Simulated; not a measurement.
Values are calculated unless marked as measured or tabulated.
How relativity changes the ionisation of neutral lawrencium ([Rn] 5f14 7s2 7p1) to Lr+ ([Rn] 5f14 7s2). Spin-unpolarised spherical Kohn-Sham, PBEsol, point nucleus unless stated (finite: rms radius 5.9465 fm), a radial shooting solver on a logarithmic mesh with Libxc functionals. A level marked "c x" has the speed of light scaled by that factor and shares open shells by 2j + 1; other Dirac levels either fill j = l - 1/2 first or share by 2j + 1.

\begin{tabular}{lrrrrr}
level & E(Lr) (hartree) & E(Lr+) (hartree) & IE (eV) & HOMO & <r> HOMO (bohr) \\ \hline
non-rel. & -33556.9740 & -33556.8148 & 4.332 & 7p & 5.059 \\
scalar-rel. & -37540.6003 & -37540.4587 & 3.853 & 7p & 5.171 \\
scalar-rel., finite nucleus & -37483.4417 & -37483.2996 & 3.865 & 7p & 5.163 \\
Dirac, 2j+1 shares & -37776.7013 & -37776.5543 & 4.000 & 7p3/2 & 5.483 \\
Dirac, low j first & -37776.7275 & -37776.5543 & 4.714 & 7p1/2 & 4.450 \\
Dirac, 2j+1 shares, finite nucleus & -37717.7719 & -37717.6245 & 4.011 & 7p3/2 & 5.473 \\
Dirac, c x 1.5 & -35069.7760 & -35069.6216 & 4.201 & 7p3/2 & 5.177 \\
Dirac, c x 3 & -33899.9606 & -33899.8025 & 4.302 & 7p3/2 & 5.083 \\
\end{tabular}

NIST Atomic Spectra Database: 4.96 eV (measured). The relativistic part of the total energy of Lr is -4161 hartree (Dirac, 2j+1 shares, finite nucleus), 12 % of the non-relativistic value. Spin polarisation and multiplet splitting of open shells are left out at every level.

Beside tabulated values, note that relativity, absent from the non-relativistic runs, is large for the heavy elements, and spin-unpolarised runs miss the spin-polarisation part of the exchange energy of open shells, and scalar-relativistic runs lack spin-orbit coupling.

Run times: 16 timed runs behind this took 0.19 to 0.36 s of wall time each (median 0.29 s), on one thread (processor not recorded).
